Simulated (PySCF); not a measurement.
**Computed properties of Se(I)(SMe) (CH3ISSe), SMILES [Se](I)SC**

CH₃ISSe, SMILES CS[Se]I. Geometry: PBE0-D3(BJ)/def2-SVP. This is a generated structure with no PubChem entry under its InChIKey; it may be hypothetical. The def2 effective core potentials stand for the cores of I; spin–orbit coupling is left out. One conformer was computed; it need not be the lowest. All values are computed for the isolated molecule unless a solvent is named; none is compared with measurement here.

**Structure.** All 15 harmonic modes at PBE0-D3(BJ)/def2-SVP (PySCF) are real, so it is a minimum. With heavy atoms numbered as in [Se:1]([I:2])[S:3][CH3:4], the shortest bond between them is S3–C4 at 1.812 Å and the longest Se1–I2 at 2.571 Å.

**Vibrations.** The strongest infrared lines (harmonic, unscaled, degenerate partners summed) lie at 418 cm⁻¹ (16 km/mol, S 70 %, Se 27 %), 1429 cm⁻¹ (15 km/mol, H 96 %), 230 cm⁻¹ (13 km/mol, Se 62 %, I 29 %). The softest mode is at 68 cm⁻¹ and the zero-point energy is 25.0 kcal/mol.

**Electronic structure.** B3LYP/def2-TZVP (PySCF) places the frontier levels at -6.45 and -2.98 eV, a gap of 3.47 eV, and gives a dipole moment of 2.16 D and a mean polarisability of 94.8 bohr³. PBE/def2-TZVP (PySCF) at the same geometry gives -5.56 and -3.50 eV, so its gap is 1.41 eV narrower. An orbital gap is neither the optical nor the fundamental gap.

**Excitations.** TDDFT-ωB97X/def2-SVPD (PySCF) has S1 at 2.51 eV (493 nm, f = 0.001, dark); the most intense of the 10 singlets computed lies at 4.14 eV (f = 0.07). T1 (TDA) is at 1.95 eV. TDDFT-PBE/def2-SVPD (PySCF) puts S1 at 2.25 eV.
